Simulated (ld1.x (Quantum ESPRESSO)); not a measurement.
# antimony (Sb): RRKJ pseudisation with PBE, scalar-relativistic reference atom.

Sb, norm-conserving RRKJ (Kleinman–Bylander form), made with ld1.x (Quantum ESPRESSO) 7.5 (PBE, scalar-relativistic). Core [Kr] 4d10, reference 5s1.5 5p3.5. Waves: 5s (bound): rc 1.75 bohr; 5p (bound): rc 1.65 bohr; 5d channel at 0.1 Ry: rc 1.40 bohr. Local part: the d channel. Core correction: none. rho0 = 0.005.

All-electron outer shells of the reference configuration (PBE, scalar-relativistic, ld1.x):

| shell | level (eV) | outermost node (bohr) | outermost maximum (bohr) |
| --- | --- | --- | --- |
| 4p | -102.53 | 0.39 | 0.76 |
| 4d | -34.22 | 0.38 | 0.84 |
| 5s | -13.24 | 0.95 | 1.88 |
| 5p | -5.12 | 1.04 | 2.32 |

Q: Does the generator finish with these settings?

A: No. ld1.x (Quantum ESPRESSO) 7.5 stopped with "run_pseudo: Errors in PS-KS equation": the pseudo-atom solver did not find the valence states with the expected number of nodes, which is the usual sign of a ghost state. Before that it printed "Warning: n=1, l=0 expected 0 nodes, found *".

Time and hardware: the calculation behind this lasted 0.37 s of wall time on one thread (processor not recorded).
